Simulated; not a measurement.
The iridium ion Ir4+, 73 electrons, occupied as [Xe] 4f14 5d5 (the NIST ground configuration).

All-electron calculation, scalar-relativistic Kohn-Sham, PBE, spin-unpolarised, spherical densities, finite nucleus; Fermi nuclear charge, rms radius 5.4032 fm. Program: a radial shooting solver on a logarithmic mesh with Libxc functionals.

Energy parts (hartree):
| part | energy |
|---|---|
| total | -17820.3742 |
| kinetic | 19803.5721 |
| electron-nucleus | -44086.0861 |
| Hartree | 6806.6638 |
| exchange-correlation | -344.5240 |

Orbitals (lengths in bohr, moments of r in powers of bohr):
| orbital | occ. | eigenvalue (hartree) | <r> |
|---|---|---|---|
| 1s | 2 | -2798.391 | 0.01744 |
| 2s | 2 | -491.0125 | 0.07362 |
| 2p | 6 | -426.9214 | 0.06624 |
| 3s | 2 | -116.1822 | 0.1905 |
| 3p | 6 | -97.43130 | 0.1913 |
| 3d | 10 | -76.75853 | 0.1733 |
| 4s | 2 | -26.15403 | 0.4234 |
| 4p | 6 | -20.00166 | 0.4505 |
| 4d | 10 | -12.43557 | 0.4783 |
| 5s | 2 | -5.31692 | 0.9722 |
| 4f | 14 | -4.02480 | 0.5340 |
| 5p | 6 | -3.70699 | 1.115 |
| 5d | 5 | -1.85424 | 1.481 |
| 6s | 0 | -1.54940 | 2.268 |
| 6p | 0 | -1.17903 | 2.689 |
| 5f | 0 | -0.66074 | 3.145 |

The highest occupied level is 5d at -50.456 eV. For comparison, the ionisation energy in NIST's Atomic Spectra Database is 57 eV (theoretical). In exact Kohn-Sham theory the highest level is minus the ionisation energy, but local and semilocal functionals leave it too shallow, through self-interaction and a potential that decays too fast; potentials with the right tail come closer.

Beside tabulated values, note that spin-unpolarised runs miss the spin-polarisation part of the exchange energy of open shells.

Cost: the run behind this took 0.15 s on one thread (processor not recorded).
